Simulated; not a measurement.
Q: Charge is removed step by step from the 6d (averaged over the sub-levels emptied) level of neutral rutherfordium, starting from [Rn] 5f14 6d2 7s2. Method: Dirac Kohn-Sham, PBE, spin-unpolarised, spherical densities, point nucleus; open shells are shared between the two j in proportion to 2j + 1; computed with a radial shooting solver on a logarithmic mesh with Libxc functionals. At the starting occupation the eigenvalue is -2.185 eV. Estimate the energy to remove one whole electron from this level, the eigenvalue at the end, and how far E(n) bends from a straight line.

A: Delta-SCF 5.618 eV; final eigenvalue -9.388 eV; the deviation from the straight line is -0.904 eV at 0.5 electron removed, the largest on the grid computed. Slater's transition state (half an electron removed) gives 5.535 eV. Integrating minus the eigenvalue over the occupation (Janak's theorem) gives 5.618 eV. The mean slope of the eigenvalue, de/dn, is 7.20 eV per electron. Ionisation energy of Rf in the NIST Atomic Spectra Database: 6.02 eV (theoretical).

Beside tabulated values, note that spin-unpolarised runs miss the spin-polarisation part of the exchange energy of open shells.

Timing: 11 timed runs behind this took 0.23 to 0.25 s of wall time each (median 0.23 s), on one thread (processor not recorded).
